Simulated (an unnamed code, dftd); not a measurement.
Species: C3H6O, charge 0, singlet. C3H6O (SMILES O1[C@H](C1)C).
B3LYP-D3(BJ)/def2-TZVP minimum from the unnamed code:
```
C
H 1 1.0883
O 1 1.4326 2 113.21
C 3 1.4309 1 61.46 2 108.79
H 4 1.0859 3 115.26 1 -111.45
H 4 1.0864 5 115.42 3 138.05
C 1 1.5007 2 115.53 3 -138.24
H 7 1.0905 1 110.63 2 -179.55
H 7 1.0919 8 108.34 1 121.39
H 7 1.0926 8 108.70 9 117.14
```

Wanted: enthalpy of formation at 298 K (by atomisation, with harmonic B3LYP-D3(BJ) thermal terms and the atoms' measured values of the G2/97 table; no spin-orbit terms), in kcal/mol. Radicals and triplets start from unrestricted determinants; spin-orbit coupling is neglected. Correlated methods leave the cores frozen. Rows without X2C or -DK are non-relativistic. CBS(X,Y): correlation extrapolated as X^-3, Hartree-Fock from the larger set. A bracket is a step between two methods taken in the basis named. Functionals run without relativity, which enters their misses. Double hybrids freeze cores in their MP2 part. '+ core + X2C': CCSD(T) terms for core correlation (cc-pwCVTZ) and scalar relativity (cc-pVTZ-DK). Where a partner has so few electrons that a lower coupled-cluster level is exact, that level stands in.

```json
[
 {"level": "HF/cc-pVTZ", "program": "unnamed code", "enthalpy of formation at 298 K (kcal/mol)": "240.1", "difference against the last row": "263.9"},
 {"level": "r2SCAN-D3(BJ)/def2-TZVPD", "program": "unnamed code + dftd3", "enthalpy of formation at 298 K (kcal/mol)": "-24.9", "difference against the last row": "-1.1"},
 {"level": "r2SCAN/def2-TZVPD", "program": "unnamed code", "enthalpy of formation at 298 K (kcal/mol)": "-24.0", "difference against the last row": "-0.2"},
 {"level": "B3LYP-D3(BJ)/def2-TZVPD", "program": "unnamed code + dftd3", "enthalpy of formation at 298 K (kcal/mol)": "-21.1", "difference against the last row": "2.7"},
 {"level": "B3LYP-D4/def2-TZVPD", "program": "unnamed code + dftd4", "enthalpy of formation at 298 K (kcal/mol)": "-20.5", "difference against the last row": "3.3"},
 {"level": "CAM-B3LYP/def2-TZVPD", "program": "unnamed code", "enthalpy of formation at 298 K (kcal/mol)": "-22.5", "difference against the last row": "1.3"},
 {"level": "B2PLYP/def2-TZVPD", "program": "unnamed code", "enthalpy of formation at 298 K (kcal/mol)": "-10.1", "difference against the last row": "13.7"},
 {"level": "MP2/cc-pVDZ", "program": "unnamed code", "enthalpy of formation at 298 K (kcal/mol)": "35.1", "difference against the last row": "58.9"},
 {"level": "MP2/cc-pVQZ", "program": "unnamed code", "enthalpy of formation at 298 K (kcal/mol)": "-28.6", "difference against the last row": "-4.8"},
 {"level": "CCSD(T)/cc-pVQZ", "program": "unnamed code", "enthalpy of formation at 298 K (kcal/mol)": "-11.5", "difference against the last row": "12.3"},
 {"level": "CCSD(T)/CBS(cc-pVTZ,cc-pVQZ) + core + X2C", "program": "unnamed code", "enthalpy of formation at 298 K (kcal/mol)": "-23.2", "difference against the last row": "0.6"},
 {"level": "CCSDT(Q)/cc-pVDZ", "program": "unnamed code", "enthalpy of formation at 298 K (kcal/mol)": "48.8", "difference against the last row": "72.6"},
 {"level": "CCSD(T)/CBS(cc-pVTZ,cc-pVQZ) + [CCSDT(Q) - CCSD(T)]/cc-pVDZ + core + X2C", "program": "unnamed code", "enthalpy of formation at 298 K (kcal/mol)": "-23.8", "difference against the last row": "0.0"}
]
```
